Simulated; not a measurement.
Results of a calculation; reference values are marked as such.
Ta4+, configuration [Kr] 4d10 4f14 5s2 5p5.75 5d1 5f0.25 (fractional occupations, a model configuration). Level of theory: Dirac Kohn-Sham, Wu-Cohen GGA, spin-unpolarised, spherical densities, finite nucleus; open shells are shared between the two j in proportion to 2j + 1; Fermi nuclear charge, rms radius 5.3507 fm (a radial shooting solver on a logarithmic mesh with Libxc functionals).

Unscreened Slater integrals over Kohn-Sham orbitals (eV). Large and small components are both included. Empty in this configuration: 6s1/2.

integral,value
"F0(5f7/2,5f7/2)",6.9880
"F2(5f7/2,5f7/2)",3.7248
"F4(5f7/2,5f7/2)",2.4598
"F6(5f7/2,5f7/2)",1.8100
"F0(5f7/2,5f5/2)",7.0047
"F2(5f7/2,5f5/2)",3.7321
"F4(5f7/2,5f5/2)",2.4636
"G2(5f7/2,5f5/2)",3.7317
"G4(5f7/2,5f5/2)",2.4634
"G6(5f7/2,5f5/2)",1.8123
"F0(5f7/2,5d5/2)",8.6003
"F2(5f7/2,5d5/2)",3.0755
"F4(5f7/2,5d5/2)",1.6949
"G1(5f7/2,5d5/2)",2.6839
"G3(5f7/2,5d5/2)",1.6394
"G5(5f7/2,5d5/2)",1.1574
"F0(5f7/2,5d3/2)",8.6232
"F2(5f7/2,5d3/2)",3.0098
"G3(5f7/2,5d3/2)",1.5616
"G5(5f7/2,5d3/2)",1.1032
"F0(5f7/2,6s1/2)",7.9891
"G3(5f7/2,6s1/2)",2.8833
"F0(5f5/2,5f5/2)",7.0216
"F2(5f5/2,5f5/2)",3.7398
"F4(5f5/2,5f5/2)",2.4677
"F0(5f5/2,5d5/2)",8.6396
"F2(5f5/2,5d5/2)",3.1134
"F4(5f5/2,5d5/2)",1.7229
"G1(5f5/2,5d5/2)",2.7519
"G3(5f5/2,5d5/2)",1.6782
"G5(5f5/2,5d5/2)",1.1838
"F0(5f5/2,5d3/2)",8.6629
"F2(5f5/2,5d3/2)",3.0478
"G1(5f5/2,5d3/2)",2.6216
"G3(5f5/2,5d3/2)",1.6006
"F0(5f5/2,6s1/2)",8.0169
"G3(5f5/2,6s1/2)",2.9058
"F0(5d5/2,5d5/2)",14.250
"F2(5d5/2,5d5/2)",7.5615
"F4(5d5/2,5d5/2)",5.0452
"F0(5d5/2,5d3/2)",14.403
"F2(5d5/2,5d3/2)",7.6354
"G2(5d5/2,5d3/2)",7.6292
"G4(5d5/2,5d3/2)",5.0899
"F0(5d5/2,6s1/2)",11.116
"G2(5d5/2,6s1/2)",2.9893
"F0(5d3/2,5d3/2)",14.561
"F2(5d3/2,5d3/2)",7.7195
"F0(5d3/2,6s1/2)",11.175
"G2(5d3/2,6s1/2)",2.8426
"F0(6s1/2,6s1/2)",9.7407

Time and hardware: the run behind this needed 0.24 s of wall time on one thread (processor not recorded).
